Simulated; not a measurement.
Coulomb parameter of the 5f shell of the plutonium ion Pu+ in the model configuration [Rn] 5f5.5 7s1.5, as a second difference U = [E(n + 0.5) + E(n - 0.5) - 2 E(n)] / (0.5)^2 with all orbitals relaxed. "Bare": the charge of the atom changes with n. "Screened": the 7s shell takes up the change at fixed total charge, which measures U(5f,5f) + U(7s,7s) - 2 U(5f,7s). Method: scalar-relativistic Kohn-Sham, PBE, spin-unpolarised, spherical densities, finite nucleus; Fermi nuclear charge, rms radius 5.8948 fm; computed with a radial shooting solver on a logarithmic mesh with Libxc functionals.

| case | configuration | E - E(n) (eV) |
|---|---|---|
| start | [Rn] 5f5.5 7s1.5 | 0.000 |
| bare +0.5 | [Rn] 5f6 7s1.5 | -3.806 |
| bare -0.5 | [Rn] 5f5 7s1.5 | 6.683 |
| screened +0.5 | [Rn] 5f6 7s1 | -0.013 |
| screened -0.5 | [Rn] 5f5 7s2 | 0.851 |

U(bare) = 11.508 eV, U(screened by 7s) = 3.351 eV, against the Slater integral F0(5f,5f) = 18.392 eV with frozen orbitals.

Run times: 5 timed runs behind this took 0.19 to 0.2 s of wall time each (median 0.19 s), on one thread (processor not recorded).
